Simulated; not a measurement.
Consider the hydrogenolysis of a C–B bond: `BC[SiH2]CC` + H₂ → `CC[SiH2]C` + BH₃.

Gas-phase electronic energies from the program, PBE0-D4/def2-TZVP geometries. CCSD(T)/CBS adds triple-zeta CCSD(T) − MP2 to the extrapolated MP2 energy (def2 sets, frozen cores). This one scheme is used for every species. Functionals use def2-TZVPP. One conformer a species, not always the lowest.

| level | ΔE (kJ/mol) |
| --- | --- |
| r2SCAN-D4 | 16.0 |
| ωB97X-V | 5.5 |

What does CCSD(T)/CBS give? (An estimate is asked.)

The calculation gave: +8.7 kJ/mol. The listed levels differ from it by 7.3, -3.2 kJ/mol.

Largest T1 diagnostic among the species: 0.010.

The D4 term adds +10.0 kJ/mol with B3LYP and +5.6 kJ/mol with PBE0; it sums over pairs of atoms, weighted by their polarisabilities, and B3LYP, whose exchange is more repulsive, gets the larger term. In def2-TZVPP, CCSD(T) changes the Hartree–Fock value by +32.0 kJ/mol (the triples alone add +6.0 kJ/mol) and MP2 changes it by +37.1 kJ/mol.

B3LYP here is the variant with VWN-RPA as its local correlation; programs differ in this.

CCSD(T)/CBS has its own doubt, a few kJ/mol and more with outer-core shells, so smaller differences from it don't rank the levels.

Wall times of runs on species here (2 to 16 atoms): PBE0-D4/def2-TZVPP single point (4 runs), 0.05 to 4.9 s each; CCSD(T)/def2-TZVPP single point (4 runs), 0.1 s to 21 min each. They ran on 2 to 4 threads of Arm Neoverse V1 or Intel Xeon Platinum 8488C (where recorded). Some hosts were shared with other jobs. The program was a development build.
